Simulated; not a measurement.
Total energies of Cu(PH3)(OMe) (CH₆CuOP) from the program at PBE-D4/def2-TZVP, gas phase (1 Eh = 27.2114 eV = 2625.5 kJ/mol). The reference geometry is relaxed at PBE0-D4/def2-SVP.

| state | geometry | energy (Eh) |
| --- | --- | --- |
| charge 0 singlet | reference | -2098.35202 |
| charge 1 doublet | reference | -2098.06931 |
| charge 1 doublet | relaxed at PBE0-D4/def2-SVP | -2098.07482 |
| free Cu atom (doublet) | – | -1640.24447 |
| free P atom (quartet) | – | -341.10299 |
| free H atom (doublet) | – | -0.49962 |
| free O atom (triplet) | – | -75.00967 |
| free C atom (triplet) | – | -37.79597 |

Problem. Work out the vertical ionisation energy to the doublet.

Solution. E(charge 1 doublet) − E(charge 0 singlet) = -2098.06931 − (-2098.35202) = 0.28271 Eh = 7.69 eV. For comparison, −ε of the highest occupied level is 4.47 eV at this level, 3.22 eV less.

Problem. How much does the charge 1 doublet relax, and what is the adiabatic ionisation energy?

Solution. Relaxation: -2098.06931 − (-2098.07482) = 0.00551 Eh = 0.15 eV. Adiabatic ionisation energy: 0.27720 Eh = 7.54 eV, without zero-point energy. 

Problem. What is the binding energy per atom against free atoms?

Solution. Atoms: 1 × (-1640.24447) + 1 × (-341.10299) + 6 × (-0.49962) + 1 × (-75.00967) + 1 × (-37.79597) = -2097.15082 Eh. Binding: -2097.15082 − (-2098.35202) = 1.20120 Eh = 32.69 eV, or 3.27 eV for each of 10 atoms (no zero-point energy, no counterpoise term).

Run times: 3 timed runs behind this (PBE-D4/def2-TZVP single point; inputs of 10 atoms) took 4.1 to 9 s of wall time each, on 4 threads of AMD EPYC 7571. Launch command: `dft run in.yaml --threads 4 --pin off --events-out ev --progress --plain --max-ram 3916MiB`. The hosts were shared with other jobs. The program was a development build.
